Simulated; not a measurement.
Reaction (substitution at a C–Si bond): `CC([SiH3])[SeH]` + NH₃ → `CC(N)[SeH]` + SiH₄

Gas-phase electronic energies from the program, PBE0-D4/def2-TZVP geometries. CCSD(T)/CBS is the MP2 limit (def2-TZVPP, def2-QZVPP) plus CCSD(T) − MP2 in def2-TZVPP, frozen cores. This one scheme is used for every species. Functionals use def2-TZVPP. B3LYP here is the variant with VWN-RPA as its local correlation; programs differ in this. HSE06 is defined as in plane-wave codes. For Se outer-core shells are correlated without core-valence functions, which leaves a few kJ/mol of doubt a bond. Scalar relativity is left out up to krypton. Each species was taken in one conformer, which may not be the lowest.

| level | ΔE (kcal/mol) | difference from CCSD(T)/CBS |
| --- | --- | --- |
| LDA (SPW92) | 12.2 | -3.2 |
| PBE-D4 | 13.9 | -1.5 |
| revPBE-D4 | 13.7 | -1.7 |
| BLYP-D4 | 13.2 | -2.2 |
| r2SCAN-D4 | 14.2 | -1.2 |
| B97M-V | 14.0 | -1.4 |
| PBE0-D4 | 14.3 | -1.1 |
| B3LYP-D4 | 13.6 | -1.8 |
| r2SCAN0-D4 | 14.5 | -0.9 |
| HSE06-D4 | 14.3 | -1.1 |
| BHLYP-D4 | 14.0 | -1.4 |
| CAM-B3LYP-D4 | 12.9 | -2.5 |
| ωB97X-V | 13.3 | -2.1 |
| ωB97M-V | 14.3 | -1.1 |
| B2PLYP | 13.5 | -1.9 |
| PBE-QIDH | 14.7 | -0.7 |
| PBE | 13.1 | -2.3 |
| BLYP | 11.7 | -3.7 |
| r2SCAN | 14.0 | -1.4 |
| PBE0 | 13.6 | -1.8 |
| B3LYP | 12.2 | -3.2 |
| r2SCAN0 | 14.2 | -1.2 |
| HSE06 | 13.6 | -1.8 |
| BHLYP | 12.4 | -3.0 |
| LC-ωPBE | 13.8 | -1.6 |
| RPA@PBE/def2-TZVPP | 13.1 | -2.3 |
| HF/def2-SVP | 8.7 | -6.7 |
| MP2/def2-SVP | 11.0 | -4.4 |
| CCSD/def2-SVP | 9.5 | -5.9 |
| CCSD(T)/def2-SVP | 9.5 | -5.9 |
| HF/def2-TZVPP | 11.4 | -4.0 |
| MP2/def2-TZVPP | 15.7 | 0.3 |
| SCS-MP2/def2-TZVPP | 14.3 | -1.1 |
| CCSD/def2-TZVPP | 14.0 | -1.4 |
| CCSD(T)/def2-TZVPP | 14.2 | -1.2 |
| MP2/def2-QZVPP | 16.4 | 1.0 |
| SCS-MP2/def2-QZVPP | 15.1 | -0.3 |
| HF/CBS(def2) | 11.5 | -3.9 |
| MP2/CBS(def2) | 16.8 | 1.4 |
| CCSD/CBS(def2) | 15.1 | -0.3 |
| CCSD(T)/CBS | 15.4 | 0 |

Largest T1 diagnostic among the species: 0.011.

In def2-TZVPP, CCSD(T) changes the Hartree–Fock value by +2.9 kcal/mol (the triples alone add +0.3 kcal/mol) and MP2 changes it by +4.3 kcal/mol. At CCSD(T), def2-SVP lies −5.9 kcal/mol from the extrapolated value and def2-TZVPP −1.2 kcal/mol. The D4 term adds +1.4 kcal/mol with B3LYP and +0.8 kcal/mol with PBE0; it sums over pairs of atoms, weighted by their polarisabilities, and B3LYP, whose exchange is more repulsive, gets the larger term.

CCSD(T)/CBS has its own doubt, a few kJ/mol and more with outer-core shells, so smaller differences from it don't rank the levels.

Wall times of runs on species here (4 to 12 atoms): BLYP-D4/def2-TZVPP single point (4 runs), 0.46 to 2 s each on 2 to 4 threads; CAM-B3LYP-D4/def2-TZVPP single point (4 runs), 0.56 to 3.9 s each on 2 to 4 threads; B3LYP-D4/def2-TZVPP single point (4 runs), 0.65 to 4.9 s each on 2 to 4 threads; wB97X-V/def2-TZVPP single point (4 runs), 1.9 to 8.5 s each on 2 to 4 threads; CCSD(T)/def2-QZVPP single point (2 runs), 10 to 12 s each on 2 threads; CCSD(T)/def2-TZVPP single point (4 runs), 1 s to 3.4 min each on 2 to 4 threads. They ran on AMD EPYC 7R13 or Arm Neoverse V2 (where recorded). Some hosts were shared with other jobs. The program was a development build.
